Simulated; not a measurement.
Pa+, 90 electrons, occupied as [Rn] 5f1.5 7s2 7p0.5 (fractional occupations, a model configuration). All-electron calculation, scalar-relativistic Kohn-Sham, r2SCAN, spin-polarised, spherical densities, finite nucleus; open shells are filled with parallel spins first (spin-orbit coupling, left out, can overturn this in heavy ions); meta-GGA in the generalised Kohn-Sham scheme; Fermi nuclear charge, rms radius 5.6995 fm. Program: a radial shooting solver on a logarithmic mesh with Libxc functionals.

Radial electron density D(r) = 4 pi r^2 rho(r):

r (bohr),D(r) (e/bohr),spin D(r)
0.00145,33.46,-0.0000376
0.001715,40.98,-0.0000450
0.002013,49.28,-0.0000526
0.002362,58.69,-0.0000603
0.002772,69.11,-0.0000672
0.003253,80.31,-0.0000723
0.003848,92.48,-0.0000735
0.004515,103.9,-0.0000679
0.005299,114.3,-0.0000520
0.006218,122.8,-0.0000208
0.007356,128.8,0.0000348
0.008632,131.0,0.000117
0.01013,129.6,0.000233
0.01189,125.3,0.000388
0.01395,119.8,0.000578
0.0165,115.6,0.000801
0.01937,116.3,0.001000
0.02273,124.0,0.00112
0.02667,138.5,0.00108
0.03155,157.6,0.000730
0.03702,172.9,0.0000217
0.04344,178.3,-0.00102
0.05098,171.1,-0.00209
0.05983,155.5,-0.00236
0.07077,142.2,-0.0000147
0.08305,143.1,0.00745
0.09746,157.2,0.0236
0.1144,170.3,0.0521
0.1353,164.6,0.0981
0.1588,138.7,0.155
0.1863,111.3,0.214
0.2187,103.5,0.257
0.2566,114.7,0.257
0.3035,122.5,0.193
0.3562,107.7,0.0902
0.418,77.81,0.00553
0.4905,52.47,0.0126
0.5803,40.84,0.173
0.6809,37.40,0.467
0.7991,32.17,0.802
0.9377,24.02,1.07
1.1,16.71,1.20
1.302,12.11,1.15
1.528,9.441,0.932
1.793,6.943,0.639
2.104,4.483,0.369
2.489,2.562,0.194
2.92,1.590,0.136
3.427,1.149,0.140
4.022,0.8486,0.158
4.72,0.5444,0.150
5.583,0.2685,0.104
6.552,0.1044,0.0522
7.689,0.03052,0.0190
9.023,0.006680,0.00496
10.67,0.0009720,0.000828
12.53,0.0001081,0.0001000

D(r) has 4 maxima, at r = 0.00877, 0.0431, 0.120, 0.299 bohr, and minima at 0.0176, 0.0761, 0.212 bohr, inside which lie 1.85, 10.87, 30.03 electrons.

Timing: the calculation behind this took 0.29 s of wall time on one thread (processor not recorded).
